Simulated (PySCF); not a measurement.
CH₈AlAs, neutral, multiplicity 1. Atoms are numbered in the order given.

```xyz
11

Al     0.7903    -1.3660     0.0000
H      1.6133    -1.2469     1.3687
H      1.6133    -1.2469    -1.3687
C     -0.9472    -2.3058     0.0000
H     -0.7904    -3.3995     0.0000
H     -1.5555    -2.0766    -0.8921
H     -1.5555    -2.0766     0.8921
As    -0.0880     1.0985     0.0000
H     -0.9556     1.5766     1.1346
H     -0.9556     1.5766    -1.1346
H      0.8978     2.2363     0.0000
```

Geometry: ωB97X-D3(BJ)/def2-SVP. The structure was generated by enumeration; whether it is a known compound was not checked.

Computed with KT2/pcSseg-1 (PySCF).

GIAO shieldings, no solvent; atoms alike by connectivity are averaged. δ = σ(ref) − σ: ¹H against TMS (σ = 31.47 ppm); ¹³C against TMS (σ = 185.1 ppm); ⁷⁵As against AsH3 (σ = 1919.7 ppm), references at their B3LYP-D3(BJ)/def2-TZVP geometries, non-relativistic.

| nucleus | atoms | count | δ (ppm) |
|---|---|---|---|
| ¹H | H2, H3 | 2 | 4.64 |
| ¹H | H9, H10, H11 | 3 | 3.67 |
| ¹H | H5, H6, H7 | 3 | -0.17 |
| ¹³C | C4 | 1 | -11.5 |
| ⁷⁵As | As8 | 1 | 134.0 |
